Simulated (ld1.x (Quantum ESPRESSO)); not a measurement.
# Logarithmic derivatives: Po (Z = 84), ultrasoft

Po, ultrasoft, made with ld1.x (Quantum ESPRESSO) 7.5 (Wu–Cohen, scalar-relativistic). Core [Xe] 4f14, reference 5d10 6s1.75 6p4.25. Waves: 6s (bound): rcut 1.55, rcutus 1.95 bohr; 6s channel at 1.25 Ry: rcut 1.55, rcutus 1.95 bohr; 6p (bound): rcut 1.80, rcutus 2.40 bohr; 6p channel at 1.1 Ry: rcut 1.80, rcutus 2.40 bohr; 5d (bound): rcut 1.10, rcutus 1.30 bohr; 5d channel at -0.25 Ry: rcut 1.10, rcutus 1.30 bohr. Local part: all-electron potential smoothed inside 2.15 bohr (lloc = -1). Core correction: Bessel-smoothed model core, default radius (core density twice the valence density). Augmentation charge: PSQ, radius 1.20 bohr.

The phase is arctan(r·u′/u) with u = r·R(r), unwrapped; energies in Ry, scanned from -4 to 5 Ry. A pole is an energy at which the radial function vanishes at the test radius. The pseudo phase is shifted by a multiple of π to meet the all-electron one at the reference energy, and phase errors are pseudo minus all-electron; the curves can meet again beyond the range given. Levels narrower than the energy grid can be missing from the lists of poles.

Question: For each channel, where are the poles, and over which energies does the pseudopotential scatter like the atom?

Answer:

```csv
channel,radius (bohr),reference energy (Ry),"poles, all-electron","poles, pseudo",unbroken range about the reference energy with phases within 0.05 rad,phase error 1 Ry above the reference energy (rad)
s,2.59,-1.27,-0.23,-0.23,below 3.8,+0.000
p,2.59,-0.43,1.59,1.59,below 4.4,+0.000
d,2.59,-2.47,"-2.38, 4.44","-2.38, 4.45",the whole range,+0.000
```

Phases in the d channel:

```
E (Ry)  all-electron  pseudo
 -4.00         1.361   1.361
 -3.76         1.351   1.351
 -3.52         1.338   1.338
 -3.28         1.319   1.319
 -3.04         1.289   1.289
 -2.80         1.215   1.215
 -2.56         0.310   0.309
 -2.32        -1.638  -1.638
 -2.08        -1.736  -1.736
 -1.84        -1.776  -1.776
 -1.60        -1.803  -1.803
 -1.36        -1.828  -1.828
 -1.12        -1.853  -1.853
 -0.88        -1.880  -1.880
 -0.64        -1.911  -1.911
 -0.40        -1.949  -1.949
 -0.16        -1.998  -1.998
  0.08        -2.061  -2.061
  0.32        -2.150  -2.150
  0.56        -2.280  -2.280
  0.80        -2.484  -2.484
  1.04        -2.807  -2.807
  1.28        -3.260  -3.260
  1.52        -3.710  -3.710
  1.76        -4.028  -4.028
  2.00        -4.228  -4.227
  2.24        -4.356  -4.356
  2.48        -4.444  -4.443
  2.72        -4.507  -4.506
  2.96        -4.555  -4.554
  3.20        -4.592  -4.592
  3.44        -4.623  -4.623
  3.68        -4.649  -4.649
  3.92        -4.672  -4.671
  4.16        -4.691  -4.691
  4.40        -4.710  -4.709
  4.64        -4.726  -4.726
  4.88        -4.742  -4.741
```

Time and hardware: the calculation behind this took 1.6 s of wall time on one thread (processor not recorded).
